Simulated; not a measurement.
CH4BF2GaN2 (`[NH2][Ga]([F])[C]1(F)BN1`). The species carries charge 0 and has multiplicity 1.

```xyz
11

N    -2.043    0.009    1.615
Ga   -0.968   -0.293    0.208
F    -1.764   -1.132   -1.125
C     0.880    0.231   -0.127
F     1.499    0.639    1.068
B     1.513    0.762   -1.451
N     1.751   -0.485   -1.000
H    -1.737    0.436    2.472
H    -2.995   -0.310    1.652
H     1.746    1.562   -2.287
H     2.118   -1.421   -1.025
```

(1) What are the harmonic wavenumbers in cm⁻¹ at PBE0-D4/def2-TZVP (finite differences of forces, unscaled)? (Best estimate.)

(2) Is this a minimum?

(3) Give the ideal-gas thermochemistry at 298.15 K and 1 bar (rigid rotor, harmonic oscillator; point group C1, symmetry number 1).

Answers

(1) The program gave: 31, 74, 109, 168, 171, 247, 265, 295, 394, 409, 475, 574, 658, 733, 734, 799, 819, 929, 992, 1020, 1168, 1497, 1552, 2775, 3627, 3637, 3738.

(2) Yes, all 27 modes are real.

(3) Zero-point energy 166.8 kJ/mol; H(298) − E = 194.2 kJ/mol; entropy 407.3 J/(mol·K), of which translation 172.4, rotation 119.6, vibration 115.4; G(298) − E = 72.7 kJ/mol. Modes under 100 cm⁻¹ are hindered rotations or soft bends, so the harmonic entropy is rough.

Wall-clock times of runs on this molecule (11 atoms): PBE0-D4/def2-TZVP relaxation, 44 s; PBE0-D4/def2-TZVP vibrational analysis, 1.8 min. They ran on one NVIDIA H100 GPU, with 2 threads of AMD EPYC 7R13. The hosts and some GPUs were shared with other jobs. The program was a development build.
